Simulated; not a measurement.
Values are calculated unless marked as measured or tabulated.
The magnesium ion Mg10+, configuration 1s1.5 2s0.5 (fractional occupations, a model configuration).

Level of theory: non-relativistic Kohn-Sham, PBE, spin-unpolarised, spherical densities, point nucleus (a radial shooting solver on a logarithmic mesh with Libxc functionals).

Energy parts (hartree):
part                      energy
total                 -112.14946
kinetic                112.11292
electron-nucleus      -229.02525
Hartree                 10.24038
exchange-correlation    -5.47751

Orbitals (lengths in bohr, moments of r in powers of bohr; r(max) is where P^2 peaks):
orbital,occ.,eigenvalue (hartree),<r>,<r^4>,r(max)
1s,1.5,-64.07852,0.1278,0.001215,0.08430
2s,0.5,-14.52921,0.5366,0.1866,0.4634
2p,0,-14.01496,0.4597,0.1223,0.3655
3s,0,-6.16614,1.230,4.265,1.184
3d,0,-5.93879,0.9902,2.026,0.8501

The highest occupied level is 2s at -395.36 eV. The density falls to 0.001 e/bohr^3 at r = 1.24 bohr. Summed over all electrons, <r^2> = 0.2010 bohr^2, which gives a Langevin (diamagnetic) susceptibility term of -0.159 x 10^-6 cm^3/mol. The electron density at the nucleus is 829.2 e/bohr^3. Virial ratio -V/T = 2.00033.

Run time: the run behind this took 0.04 s of wall time on one thread (processor not recorded).
